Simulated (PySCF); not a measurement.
# The 27-electron isoelectronic series, non-relativistic

Calculated with PySCF 2.14 from differences of total energies of unrestricted determinants, without spin-orbit coupling. Each ion has its own even-tempered basis scaled to its charge (17s11p8d4f3g for the first); frozen: [Ne]. Ionisation energies in eV.

| ion | configuration | UHF | LDA | PBE | PBE0 | r2SCAN | MP2 (outer shells) | NIST (with spin-orbit, Breit and QED) |
| --- | --- | --- | --- | --- | --- | --- | --- | --- |
| Er⁴¹⁺ | [Ar] 3d9 (2D) | 3281.0 | 3281.6 | 3280.3 | 3281.1 | 3280.0 | 3282.8 | 3265 ± 4 (t) |
| Tm⁴²⁺ | [Ar] 3d9 (2D) | 3425.4 | 3425.9 | 3424.7 | 3425.5 | 3424.3 | 3427.2 | 3409 ± 4 (t) |
| Yb⁴³⁺ | [Ar] 3d9 (2D) | 3572.7 | 3573.2 | 3571.9 | 3572.7 | 3571.5 | 3574.5 | 3555 ± 4 (t) |
| W⁴⁷⁺ | [Ar] 3d9 (2D) | 4192.6 | 4192.7 | 4191.4 | 4192.3 | 4191.1 | 4194.3 | 4180 ± 4 (s) |
| Os⁴⁹⁺ | [Ar] 3d9 (2D) | 4520.6 | 4520.6 | 4519.3 | 4520.3 | 4519.0 | 4522.4 | 4501 ± 4 (t) |
| Pt⁵¹⁺ | [Ar] 3d9 (2D) | 4860.8 | 4860.7 | 4859.4 | 4860.4 | 4859.1 | 4862.6 | 4839 ± 4 (t) |
| Hg⁵³⁺ | [Ar] 3d9 (2D) | 5213.2 | 5212.9 | 5211.6 | 5212.6 | 5211.3 | 5214.9 | 5191 ± 5 (t) |
| Pb⁵⁵⁺ | [Ar] 3d9 (2D) | 5577.6 | 5577.2 | 5575.9 | 5576.9 | 5575.6 | 5579.3 | 5555 ± 5 (t) |
| Po⁵⁷⁺ | [Ar] 3d9 (2D) | 5954.2 | 5953.6 | 5952.3 | 5953.4 | 5952.0 | 5955.9 | 5930 ± 6 (t) |

Problem. Interpolate the row of Hf⁴⁵⁺.

Solution. configuration [Ar] 3d9 (2D); UHF 3876.6; LDA 3876.9; PBE 3875.6; PBE0 3876.5; r2SCAN 3875.2; MP2 (outer shells) 3878.3; NIST (with spin-orbit, Breit and QED) 3858 ± 4 (t).

Each ion has its own basis, so a series isn't perfectly smooth.

NIST values marked (s) are semi-empirical, (t) theoretical. Open shells are high-spin determinants of the terms that Hund's rules give.

All relativistic terms are absent from the calculated values; where these lie close to NIST, scalar and spin-orbit shifts of opposite sign can cancel.
